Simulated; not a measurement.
Reactions of `[SiH3][O][Al]([SH])[SH]`.

Calculated with an electronic-structure code (gas phase, PBE0-D4/def2-TZVP geometries, no zero-point term in ΔE). CCSD(T)/CBS is the MP2 limit (def2-TZVPP, def2-QZVPP) plus CCSD(T) − MP2 in def2-TZVPP, frozen cores. This one scheme is used for every species. DFT in def2-TZVPP. B3LYP here is the variant with VWN-RPA as its local correlation; programs differ in this. Elements past krypton have def2 core potentials. For Br, Ge, In, Sc, Sn outer-core shells are correlated without core-valence functions, which leaves a few kJ/mol of doubt a bond. Scalar relativity is left out up to krypton. Each species was taken in one conformer, which may not be the lowest. Close contacts that the SMILES don't draw, and that count in the energies: O···B 1.68 Å in `BCO`.

```tsv
reaction	CCSD(T)/CBS(def2) (eV)
`[SiH3][O][Al]([SH])[SH]` + `[OH][In]([Cl])[O][SiH3]` → `[SiH3][O][In]([Cl])[O][SiH3]` + `[OH][Al]([SH])[SH]`	0.10
`[SiH3][O][Al]([SH])[SH]` + `COB(O)Br` → `[SH][Al]([SH])[Br]` + `COB(O)O[SiH3]`	-0.43
`[SiH3][O][Al]([SH])[SH]` + `C#CN` → `C#CN[SiH3]` + `[OH][Al]([SH])[SH]`	?
`[SiH3][O][Al]([SH])[SH]` + `[F][Sc]([Cl])[Cl]` → `[SH][Al]([SH])[Cl]` + `[F][Sc]([Cl])[O][SiH3]`	?
`[SiH3][O][Al]([SH])[SH]` + `COB(O)O` → `COB(O)O[SiH3]` + `[OH][Al]([SH])[SH]`	?
`[SiH3][O][Al]([SH])[SH]` + `BCO` → `BCO[SiH3]` + `[OH][Al]([SH])[SH]`	0.26
`[SiH3][O][Al]([SH])[SH]` + CH₃OH → `C[O][Al]([SH])[SH]` + `O[SiH3]`	0.28
`[SiH3][O][Al]([SH])[SH]` + `[OH][Sn][F]` → `[F][Sn][O][SiH3]` + `[OH][Al]([SH])[SH]`	-0.02
`[SiH3][O][Al]([SH])[SH]` + `[NH2][GeH3]` → `[NH2][Al]([SH])[SH]` + `[SiH3][O][GeH3]`	0.32
`[SiH3][O][Al]([SH])[SH]` + `[SiH3]O[SiH3]` → `[SH][AlH][SH]` + `[SiH3]O[SiH2]O[SiH3]`	0.27
```

Task: Fill in the missing values. (Best estimate.)

Result: the program gave: `[SiH3][O][Al]([SH])[SH]` + `C#CN` → `C#CN[SiH3]` + `[OH][Al]([SH])[SH]`: +0.62 eV; `[SiH3][O][Al]([SH])[SH]` + `[F][Sc]([Cl])[Cl]` → `[SH][Al]([SH])[Cl]` + `[F][Sc]([Cl])[O][SiH3]`: +0.04 eV; `[SiH3][O][Al]([SH])[SH]` + `COB(O)O` → `COB(O)O[SiH3]` + `[OH][Al]([SH])[SH]`: +0.35 eV.

Largest T1 diagnostic: 0.018, for `[OH][Sn][F]`.

Wall times of runs on species here (4 to 13 atoms): PBE0-D4/def2-TZVPP single point (26 runs), 0.6 to 18 s each on 2 to 4 threads, plus one NVIDIA H100 GPU for one of the runs; PBE0-D4/def2-TZVP vibrational analysis (22 runs), 15 s to 4.5 min each on 2 to 4 threads, plus one NVIDIA H100 GPU for one of the runs. They ran on various AMD EPYC, Arm Neoverse and Intel Xeon processors (where recorded). Some hosts and some GPUs were shared, so the times are rough. The program was a development build.
